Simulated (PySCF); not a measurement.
C4H10Ge2.
Geometry (PBE0-D3(BJ)/def2-SVP, Å), atoms numbered from 1 in this order:
```xyz
16
C4H10Ge2 angstrom
C      3.4240    1.4978   -0.2630
C      2.3270    0.5472   -0.2363
C      1.4104   -0.2553   -0.2121
Ge    -0.0641   -1.4485   -0.1565
C     -1.7152   -0.4260   -0.3629
Ge    -1.9954    0.9298    1.0217
H      4.2650    1.1473    0.3551
H      3.1052    2.4782    0.1240
H      3.7959    1.6444   -1.2890
H      0.0827   -2.4809   -1.2912
H     -0.0522   -2.1779    1.2004
H     -1.6931    0.0728   -1.3443
H     -2.5663   -1.1252   -0.3618
H     -3.3585    1.6223    0.8177
H     -1.9809    0.2676    2.4136
H     -0.8818    1.9900    0.9606
```

Computed with PySCF at CAM-B3LYP/def2-SVPD, non-relativistic, on one gas-phase PBE0-D3(BJ)/def2-SVP geometry that isn't relaxed in the solvent. The solvent is an IEF-PCM continuum (Bondi radii, 1.10 Å for H, scaled by 1.2), and excitations are vertical TDDFT with non-equilibrium linear response and a frozen core. Only the electrostatic response of the medium enters. Spin–orbit coupling is left out although an atom past zinc is present.

Gas-phase singlets (H = HOMO, L = LUMO):

```json
{"state": "S1", "E (eV)": "6.020", "λ (nm)": "206", "f": "0.000", "leading configuration": "H→L+2 15%"}
{"state": "S2", "E (eV)": "6.250", "λ (nm)": "198", "f": "0.004", "leading configuration": "H-1→L+2 23%"}
{"state": "S3", "E (eV)": "6.254", "λ (nm)": "198", "f": "0.002", "leading configuration": "H→L+2 28%"}
{"state": "S4", "E (eV)": "7.039", "λ (nm)": "176", "f": "0.006", "leading configuration": "H→L 41%"}
{"state": "S5", "E (eV)": "7.053", "λ (nm)": "176", "f": "0.004", "leading configuration": "H-1→L 39%"}
```

Question: How does the list change in acetonitrile (ε = 35.69)?

Answer: 
```
state  E (eV)  λ (nm)      f  leading configuration  change by rank (eV)
   S1   6.095     203  0.000              H→L+2 28%               +0.075
   S2   6.313     196  0.005            H-1→L+2 36%               +0.063
   S3   6.316     196  0.003              H→L+2 40%               +0.062
   S4   7.072     175  0.009                H→L 55%               +0.033
   S5   7.091     175  0.003              H-1→L 52%               +0.038
```

Question: How do the frontier levels move from gas to acetonitrile?

Answer: 
```csv
orbital,gas (eV),solvent (eV),change (eV),"Löwdin shares, gas","Löwdin shares, solvent"
LUMO+2,1.44,1.44,0.00,"Ge4 18 %, Ge6 15 %, C2 14 %, C3 11 %","Ge4 23 %, C2 20 %, C3 17 %, Ge6 8 %"
LUMO+1,1.15,1.18,+0.03,"Ge6 14 %, Ge4 12 %, C2 10 %, C1 10 %","Ge4 16 %, C2 12 %, Ge6 12 %, C5 10 %"
LUMO,0.86,0.91,+0.05,"Ge6 24 %, Ge4 21 %, C5 7 %, C2 7 %","Ge6 25 %, Ge4 22 %, C2 8 %, C3 6 %"
HOMO,-8.82,-8.89,-0.07,"C3 35 %, C2 33 %, C5 7 %, C1 7 %","C3 32 %, C2 31 %, C5 9 %, Ge4 7 %"
HOMO-1,-8.86,-8.95,-0.09,"C3 38 %, C2 36 %, C1 7 %, Ge4 7 %","C3 37 %, C2 34 %, Ge4 8 %, C1 8 %"
HOMO-2,-9.90,-9.86,+0.04,"C5 28 %, Ge6 20 %, Ge4 14 %, H14 12 %","C5 27 %, Ge6 20 %, Ge4 12 %, H14 11 %"
HOMO-3,-10.36,-10.32,+0.04,"Ge6 26 %, C5 22 %, H15 10 %, H14 9 %","Ge6 25 %, C5 22 %, H15 10 %, H14 9 %"
```

The HOMO–LUMO gap goes from 9.68 to 9.81 eV.

Run times: of two timed runs behind this (TDDFT CAM-B3LYP/def2-SVPD; inputs of 16 atoms), the shorter took 63 s of wall time and the longer 6.4 min, on one thread of Arm Neoverse V1. The hosts were shared with other jobs, which can slow a run.
